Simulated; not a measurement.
Total energies of Fe(3-CNacac)3 (C18H18FeN3O6) from the program at r2SCAN-D4/def2-TZVP, gas phase (1 Eh = 27.2114 eV = 2625.5 kJ/mol). The reference geometry is relaxed at PBE-D4/def2-SVP.

| state | geometry | energy (Eh) |
| --- | --- | --- |
| charge 0 doublet | reference | -2576.03122 |
| charge 0 quartet | relaxed at PBE-D4/def2-SVP | -2576.01483 |
| free Fe atom (quintet) | – | -1263.63547 |
| free O atom (triplet) | – | -75.05861 |
| free C atom (triplet) | – | -37.83292 |
| free N atom (quartet) | – | -54.58101 |
| free H atom (doublet) | – | -0.49993 |

Single mean-field runs in def2-TZVP are fitted with def2-universal-jkfit.

**Question.** Which of the charge 0 states is lowest, and how far above it are the others?

**Answer.** The doublet. quartet: -2576.01483 − (-2576.03122) = 0.01639 Eh = 43.0 kJ/mol. A sextet, which d5 allows, wasn't run and may lie lower.

**Question.** What is the binding energy per atom against free atoms?

**Answer.** Atoms: 1 × (-1263.63547) + 6 × (-75.05861) + 18 × (-37.83292) + 3 × (-54.58101) + 18 × (-0.49993) = -2567.72146 Eh. Binding: -2567.72146 − (-2576.03122) = 8.30976 Eh = 226.12 eV, or 4.92 eV for each of 46 atoms (no zero-point energy, no counterpoise term).

Of two timed runs behind this (r2SCAN-D4/def2-TZVP single point; inputs of 46 atoms), the shorter needed 25 s of wall time and the longer 51 s, on one NVIDIA H100 GPU, with 2 threads of AMD EPYC 7R13. The hosts and some GPUs were shared, so the times are rough. The program was a development build.
